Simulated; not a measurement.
U LXXXIX, configuration [He] 2s1 2p1 (not the ground configuration). Calculated with a radial shooting solver on a logarithmic mesh with Libxc functionals: scalar-relativistic Kohn-Sham, revPBE, spin-polarised, spherical densities, point nucleus; open shells are filled with parallel spins first (spin-orbit coupling, left out, can overturn this in heavy ions).

Local quantities along the radius. ELF = 1/(1 + alpha^2) is the electron localisation function; alpha = (tau - tau_W)/tau_unif compares the Pauli kinetic energy density with that of the uniform gas (summed over spins). tau is taken from the large components.

```
   r/bohr * ELF (the largest magnitude, 1, reaches the edge; | marks zero)
0.0009576 |                                                      *
 0.001151 |                                                      *
 0.001384 |                                                      *
 0.001663 |                                                      *
 0.001999 |                                                      *
 0.002422 |                                                      *
 0.002911 |                                                      *
   0.0035 |                                                      *
 0.004207 |                                                      *
 0.005056 |                                                      *
 0.006127 |                                                      *
 0.007364 |                                                      *
 0.008852 |                                                      *
  0.01064 |                                                     *
  0.01289 |                                                   *
   0.0155 |                                             *
  0.01863 |                              *
  0.02239 |                *
  0.02691 |              *
  0.03261 |                       *
   0.0392 |                                    *
  0.04712 |                                            *
  0.05664 |                                               *
  0.06808 |                                              *
  0.08249 |                                          *
  0.09915 |                               *
   0.1192 |             *
   0.1433 | *
   0.1722 *
```

On this mesh the ELF has minima near r = 0.025 bohr, which separate the shells, and maxima near 0.062 (0.87).

Self-consistent cycle (total energy in hartree, residual of the potential): 1: -11933.30480, 1e+02; 2: -11933.23082, 7e+01; 3: -11932.25605, 1e-01; 4: -11932.25914, 6e-03; 5: -11932.25901, 2e-04; 6: -11932.25901, 2e-07; 7: -11932.25901, 1e-07; 8: -11932.25901, 5e-08; 9: -11932.25901, 2e-08; 10: -11932.25901, 1e-08.

Timing: the calculation behind this needed 0.09 s of wall time on one thread (processor not recorded).
